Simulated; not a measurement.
Reaction (redistribution): `[OH][AlH][CH2]S` + `F[SiH]([SiH3])O[SiH3]` → `[F][AlH][CH2]S` + `O[SiH]([SiH3])O[SiH3]`

Isolated molecules relaxed with PBE0-D4/def2-TZVP; ΔE leaves out vibrations. CCSD(T)/CBS is the MP2 limit (def2-TZVPP, def2-QZVPP) plus CCSD(T) − MP2 in def2-TZVPP, frozen cores. Functionals use def2-TZVPP. Each species was taken in one conformer, which may not be the lowest.

`[OH][AlH][CH2]S`:

```xyz
9

O     0.229   -1.968   -1.146
Al    0.657   -1.110    0.247
C    -0.004    0.716    0.548
S    -1.062    1.218   -0.820
H    -0.337   -1.614   -1.832
H     1.601   -1.836    1.281
H    -0.551    0.744    1.496
H     0.854    1.390    0.645
H    -1.386    2.460   -0.419
```

`F[SiH]([SiH3])O[SiH3]`:

Z-matrix (Å, degrees):
```
Si
Si 1 2.346
O 1 1.623 2 111.3
F 1 1.601 2 108.0 3 -119.2
H 1 1.482 2 114.4 3 122.2
H 2 1.488 1 109.4 3 -59.1
H 2 1.487 1 110.0 3 -178.8
H 2 1.487 1 110.3 3 60.7
Si 3 1.640 1 148.0 2 -40.3
H 9 1.487 3 109.7 1 29.9
H 9 1.483 3 109.7 1 -90.5
H 9 1.482 3 108.2 1 149.5
```

`[F][AlH][CH2]S`:

```xyz
8

F    -0.774   -2.147    1.120
Al   -0.386   -0.555    1.285
C     0.177    0.473   -0.275
S     0.197   -0.507   -1.787
H    -0.490    0.078    2.725
H     1.171    0.881   -0.059
H    -0.504    1.327   -0.370
H     0.609    0.449   -2.639
```

`O[SiH]([SiH3])O[SiH3]`:

Cartesian coordinates in Å:
```
O -1.689 1.104 1.459
Si -0.523 1.089 0.303
Si -1.212 -0.155 -1.571
O 0.871 0.457 0.879
Si 1.998 -0.724 0.800
H -2.061 0.267 1.742
H -0.291 2.520 -0.001
H -1.602 -1.532 -1.153
H -2.390 0.488 -2.214
H -0.120 -0.264 -2.577
H 1.617 -1.720 -0.238
H 2.089 -1.400 2.118
H 3.313 -0.130 0.453
```

```csv
level,ΔE (kcal/mol)
CAM-B3LYP-D4,0.3
LC-ωPBE,-0.1
```

(1) What does CCSD(T)/CBS give? (An estimate is asked.)

Largest T1 diagnostic among the species: 0.013.

Answers

(1) Computed: -0.1 kcal/mol. The listed levels differ from it by 0.4, 0.0 kcal/mol.

At CCSD(T), def2-SVP lies −0.8 kcal/mol from the extrapolated value and def2-TZVPP +0.1 kcal/mol. Leaving LDA and LC-ωPBE aside and taking each functional with its dispersion term where it has one, the values, not all of them listed here, spread over 0.8 kcal/mol, from revPBE-D4 to CAM-B3LYP-D4.

CCSD(T)/CBS has its own doubt, a few kJ/mol and more with outer-core shells, so smaller differences from it don't rank the levels.

Wall-clock times of runs on species here (8 to 13 atoms): revPBE-D4/def2-TZVPP single point (4 runs), 2.6 to 7 s each on 2 to 4 threads; LC-wPBE/def2-TZVPP single point (3 runs), 3.3 to 6 s each on 2 threads; CAM-B3LYP-D4/def2-TZVPP single point (4 runs), 4.2 to 10 s each on 2 to 4 threads; B3LYP-D4/def2-TZVPP single point (4 runs), 6 to 16 s each on 2 to 4 threads; PBE0-D4/def2-TZVP relaxation (4 runs), 22 s to 1.7 min each on 2 to 4 threads, plus one NVIDIA H100 GPU for one of the runs; PBE0-D4/def2-TZVP vibrational analysis (4 runs), 2 to 3.5 min each on 2 to 4 threads, plus one NVIDIA H100 GPU for one of the runs. The processor was Arm Neoverse V1 (where recorded). Some hosts and some GPUs were shared, and the program was a development build.
